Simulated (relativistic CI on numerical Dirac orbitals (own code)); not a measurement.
# One change at a time: Po VI

Base calculation: Dirac-Coulomb-Breit CI, separate exchange-only KLI orbitals for each configuration, model QED, valence Slater integrals scaled by 0.85, P86 correlation energy added to each configuration.

Configuration list (outside the closed core [Xe] 4f14): 5d10 6s, 5d10 6p, 5d10 6d, 5d9 6s2, 5d10 6f, 5d10 5f, 5d10 7s, 5d9 6s 5f, 5d9 6s 6p, 5d10 7p, 5d9 6s 5g, 5d10 7d, 5d10 8s. Double excitations out of closed p, d and f shells are left out; levels of such configurations are missing from the list, as are those of other unlisted configurations, and high levels can miss mixing partners.

Variants: (1) Slater integrals left unscaled; (2) self-excluded LDA correlation estimate; (3) non-relativistic limit. Shifts of the energy above 5d10 6s 2S_1/2, in cm⁻¹, for the lowest level and the first level of each name with at least 55 % of one term (blank where a level changes its place among those of its configuration and J or its character, or is not in the variant):

```csv
Level,Base,Δ(1),Δ(2),Δ(3)
5d10 6s 2S_1/2,0,0,0,0
5d10 6p 2P°_1/2,96305,-1029,-192,-17410
5d10 6p 2P°_3/2,130764,-894,-193,-51869
5d9 6s2 2D_5/2,190837,-81,-370,+91908
5d9 6s2 2D_3/2,218510,-22,-364,+64235
5d10 6d 2D_3/2,256872,+57,+1566,-56887
5d10 6d 2D_5/2,261124,+26,+1572,-61139
5d10 5f 2F°_5/2,271607,-940,-88,-63484
5d10 5f 2F°_7/2,272119,-436,-20,-63996
5d10 7s 2S_1/2,276989,0,+4393,-39188
5d9 6s 6p 4F°_3/2,297604,-2872,-565,+44894
5d9 6s 6p 4F°_9/2,303679,-2176,-566,+38820
5d9 6s 6p 4D°_1/2,307209,-1726,-470,
5d9 6s 6p 4D°_7/2,311601,-756,-565,
```

At this charge configurations can still be misplaced by up to about 7 % of their energy. Levels and lines within the n = 5 or 6 shells can be off by up to 10 % or somewhat more, and those that change n by about 2 %, since core polarisation is missing. Levels that differ in their count of f electrons can be misplaced by several ten thousand cm⁻¹, since the correlation energy of f electrons is missing or only estimated; rates across such gaps can be off by orders of magnitude.

Ionisation energy from the two ground configurations alone: base 70 eV; self-excluded LDA correlation estimate 70.43 eV. The NIST ASD value (theoretical) is 69.1 eV.

LS names give the leading component of a level, which can be under half, so a name can repeat, a term be missing and a line seem to break the LS rules.

Cost: 4 timed runs behind this took 1.6 to 2.2 s of wall time each, on one thread of Arm Neoverse N1. The hosts were shared with other jobs, which can slow a run.
